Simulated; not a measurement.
PBE against PBE0 for [trisilane]+. Each level is taken at its own relaxed geometries (where no basis is named, def2-TZVP; DFT functionals carry a dispersion term only where D3 is named).

The structure compared is the lowest at PBE0 among those that both levels reach and that pass the checks made (modes over 15 cm⁻¹, clear bonding, no singlet with degenerate open orbitals and, where defined, T1 under 0.022 for singlets or 0.03 for open shells and <S²> within 0.1 of the pure value). Its geometry at PBE0:

```xyz
11

Si     1.4874     0.8535    -0.0870
Si     0.2584    -1.2669    -0.1398
Si    -1.6967     0.1724     0.2002
H      2.8135     0.2480     0.2087
H      1.3239     1.3996    -1.4483
H      0.9449     1.6932     0.9993
H      0.5030    -2.1598     1.0122
H      0.3296    -1.9222    -1.4626
H     -1.5680     1.3646    -0.6611
H     -1.6998     0.4401     1.6516
H     -2.6963    -0.8222    -0.2732
```
Charge +1, spin multiplicity 2.

| quantity | PBE | r2SCAN | PBE0 | PBE − PBE0 |
|---|---|---|---|---|
| mean Si–H bond of the doublet (Å) | 1.490 | 1.479 | 1.479 | +0.010 |
| mean Si–Si bond of the doublet (Å) | 2.454 | 2.447 | 2.451 | +0.002 |
| highest mode of the doublet (cm⁻¹) | 2244 | 2304 | 2308 | -64 |
| harmonic zero-point energy of the doublet (kcal/mol) | 39.09 | 40.41 | 40.49 | -1.41 |

Open shells are unrestricted. Only some starts were tried; other isomers or loose complexes may lie lower. Multiplicity 4 is left out (loose pieces at PBE0). Modes are matched by rank, not by symmetry. The multiplicity alone is fixed; the levels may sit in different spatial states. 

PBE0 is itself an approximate functional, so these are differences between two approximations. Differences are taken before rounding.
Like structures have the same bonds, angles within 12° and torsions within 30°; open shells and d-metal species must also agree within 0.045 Å and 12 % in the top mode, and such a diatomic may not be both longer by over 0.015 Å and stiffer by over 3 % at one level, to screen out the grossest mismatches of electronic state.
Bonds are judged by distance (1.2 times the sum of covalent radii, 1.32 for bridging hydrogen, 1.5 where pieces are held stiffly; atoms across a flat four-ring of two O, N, S or halogen bridges, and doubly bridged s-block atoms, are not joined).
